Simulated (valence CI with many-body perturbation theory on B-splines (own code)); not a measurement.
Values are calculated unless marked as measured or tabulated.
Cf⁷⁶⁺: input, log and results

Method: valence CI with perturbative core correlation (CI+MBPT): four valence electrons over a frozen Dirac-Fock core [Ar], radial functions for each j: 9 s, 9 p, 10 d, 8 f, 5 g, 3 h, 1 i, with the one-electron correlation potential Σ1 (screened to all orders), the two-electron term Σ2, the three-electron term Σ3, Breit, model QED; selected single and double excitations, second order for the rest (own B-spline code, finite nucleus).

Command, and the settings that its task file holds:

```sh
python run_cv.py task.json out
```

```
atom Cf  Z=98  mass_number=251  rms_radius_fm=5.8435
core [Ar]
valence 3d4
avg = 1
basis = L
breit = 1
cap = 40000
capref = 1200
cscale = 1
de = 0.0
dress = 0
eps = 2e-08
h = 0.27
hh = 1
l2 = 3
lcore = 6
maxit = 60
n2 = 5
natural = 1
nlev = 60
nno = [6, 6, 7, 6, 4, 3, 1]
nroot = 26
nsp = [3, 3, 3, 2, 1, 0, 0]
pt2 = 1
qed = 1
rpa = 1
s1 = 1
s2 = 1
s3 = 1
screen = 1
tol = 2e-05
```

Roughly how long does this run take on one core of Intel(R) Xeon(R) 6975P-C (Granite Rapids), and how much memory?

34 s on 1 thread of Intel(R) Xeon(R) 6975P-C (Granite Rapids) (shared host), peak memory 0.77 GiB.

Log. The first blocks belong to the next ion, which gives the ionisation energy. Fields: 2J, parity (1 odd), roots, reference size, generating configurations, candidates as configurations/state functions, variational space P, stored matrix elements, Davidson steps; e2 is the range of second-order energies in hartree. The first line gives the box (bohr), its intervals, the orbitals and the steps of their self-consistent field. Window is the range of levels sought, series limit the energy at which the first omitted orbital would enter, core excitation an estimate of the first excitation out of the core, left out the lowest levels not solved, and shifts from estimates the range by which levels moved from their first estimate, all in cm⁻¹.

```
rmax 1.5 intervals 54 orbitals 81 references ['3d4', '3d3 4s', '3d3 4p'] scf 2 t 0.7
2J=3 par=0 roots 2 ref 41 generators 2 cand 3047/7521 P 1460/3685 nnz 3.8e+06 it 4
2J=3 par=0 roots 2 ref 41 generators 3 cand 1609/3877 P 1912/4924 nnz 6.5e+06 it 4
   second order: generators 4 cand 1157/2638 e2 -0.00001 -0.00000
reference levels 704, estimated 5, window 2311954 1/cm; series limit 62179194, core excitation 3567906
2J=0 par=0 roots 1 ref 19 generators 2 cand 3538/7068 P 1081/1461 nnz 0 it 4
2J=0 par=0 roots 1 ref 19 generators 2 cand 3306/6669 P 1354/2030 nnz 0 it 4
   second order: generators 3 cand 4457/9365 e2 -0.00001 -0.00001
2J=2 par=0 roots 1 ref 43 generators 1 cand 2558/12930 P 1328/6718 nnz 1.4e+07 it 4
2J=2 par=0 roots 1 ref 43 generators 3 cand 3392/15485 P 1845/9486 nnz 2.7e+07 it 4
   second order: generators 3 cand 2875/12717 e2 -0.00003 -0.00003
2J=8 par=0 roots 1 ref 48 generators 2 cand 4408/35076 P 1212/7996 nnz 1.8e+07 it 4
2J=8 par=0 roots 1 ref 48 generators 3 cand 3639/29623 P 2043/14624 nnz 6e+07 it 4
   second order: generators 3 cand 2808/22995 e2 -0.00005 -0.00005
2J=4 par=0 roots 1 ref 61 generators 2 cand 4429/30373 P 1306/8000 nnz 1.8e+07 it 4
2J=4 par=0 roots 1 ref 61 generators 3 cand 3593/24929 P 2075/13968 nnz 5.5e+07 it 5
   second order: generators 3 cand 2824/18961 e2 -0.00005 -0.00005
2J=6 par=0 roots 1 ref 57 generators 2 cand 4475/35098 P 1147/7999 nnz 1.8e+07 it 4
2J=6 par=0 roots 1 ref 57 generators 3 cand 3756/29656 P 1973/14858 nnz 6.4e+07 it 4
   second order: generators 3 cand 2930/22797 e2 -0.00006 -0.00006
left out: unestimated 4275265, estimated none, shifts from estimates -114 to 14
operators 1.1
```

The Davidson iterations converged.

The last digits are not significant, and no measured levels were compared; by estimate large intervals hold to a few tenths of a per cent, small ones and those within an open d or f shell to about a per cent. Only levels of the ground parity were solved; by the run's estimate the other parity begins above the list, which can be wrong where configurations are misplaced.

- Valence energy: -1534.739 hartree
- Ionisation energy: 10138 eV (NIST: 10140 ± 110 eV (theoretical))
- Reference configurations for the orbitals: 3d4, 3d3 4s, 3d3 4p
- Radial orbitals: 81
- Box radius: 1.488 bohr
- Largest variational space: 14858
- Lowest levels: (3d3/2^4) J=0 0.00, (3d3/2^3 3d5/2) J=1 259.85, (3d3/2^3 3d5/2) J=4 274.47, (3d3/2^3 3d5/2) J=2 282.62, (3d3/2^3 3d5/2) J=3 286.64 eV

Levels are named by their leading jj configuration (3d3/2^4 stands for four electrons in 3d with j = 3/2), which in mixed levels can hold well under half, so a name can repeat and another be missing.
